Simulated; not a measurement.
Reactions of C$_{5}$H$_{12}$S, SMILES `CCCSCC`.

Calculated with an electronic-structure code (gas phase, PBE0-D4/def2-TZVP geometries, no zero-point term in ΔE). CBS: MP2 limit from def2 TZ/QZ plus the TZ coupled-cluster correction, frozen cores. This one scheme is used for every species, atoms too. Functionals use def2-TZVPP. No spin–orbit coupling; open shells (•) take unrestricted orbitals. Spin–orbit coupling would lower the free atoms: a little for C, S. Elements past krypton have def2 core potentials. For Sn outer-core shells are correlated without core-valence functions, so the limit isn't a true one: a few kJ/mol of doubt a bond, and 10 to 20 or more in all where bonds break to atoms. One conformer a species, not always the lowest.

```tsv
reaction	PBE-D4 (eV)	r2SCAN-D4 (eV)	B2PLYP (eV)	MP2/CBS(def2) (eV)	CCSD(T)/CBS(def2) (eV)
`CCCSCC` → 5 C• + 12 H• + S•	72.94	71.85	70.92	72.28	71.68
`CCCSCC` → `CCSC(C)C`	-0.02	-0.02	-0.01	-0.05	-0.03
`CCCSCC` + ethanol → `CCCOCC` + `CCS`	0.31	0.28	0.25	0.41	0.32
`CCCSCC` + `CCC(=O)O` → `CCOC(=O)CC` + `CCSC`	0.35	0.32	0.31	0.43	0.37
`CCCSCC` + `O[SiH](F)S[SiH2]Cl` → `CO[SiH](F)S[SiH2]Cl` + `CCCSC`	0.57	0.59	0.56	0.68	0.62
`CCCSCC` → `CCCCCS`	0.03	0.02	0.01	0.02	-0.01
`CCCSCC` + `C#CCCCC` → `C#CCCCCCCC` + `CCS`	0.07	0.05	0.03	0.06	0.02
`CCCSCC` → `CCSCC` + `[CH2]` (triplet)	4.57	4.27	4.41	4.66	4.53
`CCCSCC` → `CCCCSC`	0.03	0.03	0.03	0.04	0.03
`CCCSCC` + `[NH2][SnH3]` → `CC[NH][SnH3]` + `CCCS`	0.34	0.35	0.32	0.38	0.33
```

Largest T1 diagnostic: 0.014, for `CCC(=O)O`.

Wall times of runs on species here (3 to 25 atoms): PBE-D4/def2-TZVPP single point (20 runs), 0.5 to 9 s each on 2 to 4 threads, plus one NVIDIA H100 GPU for 10 of the runs; PBE0-D4/def2-TZVP vibrational analysis (10 runs), 1.9 s to 4.7 min each on 2 to 4 threads, plus one NVIDIA H100 GPU for one of the runs. They ran on various AMD EPYC, Arm Neoverse and Intel Xeon processors (where recorded). Some hosts and some GPUs were shared, and the program was a development build.
